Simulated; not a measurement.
Values are calculated unless marked as measured or tabulated.
Question: The thorium ion Th4+ is in [Rn]. Code: a radial shooting solver on a logarithmic mesh with Libxc functionals. Model: scalar-relativistic Kohn-Sham, LDA (Slater exchange, Perdew-Wang correlation), spin-polarised, spherical densities, finite nucleus; Fermi nuclear charge, rms radius of each element as measured or else 0.836 A^(1/3) + 0.57 fm. Open shells are filled with parallel spins first. One electron is removed from 6s, 5p, 6p, 5d in turn, with full relaxation. Which removal costs least, and what does each cost?

Answer: 6p 61.084 eV; 6s 85.376 eV; 5d 133.86 eV; 5p 234.59 eV. The 6p electron leaves first.

Time and hardware: 5 timed runs behind this took 0.36 to 0.37 s of wall time each (median 0.36 s), on one thread (processor not recorded).
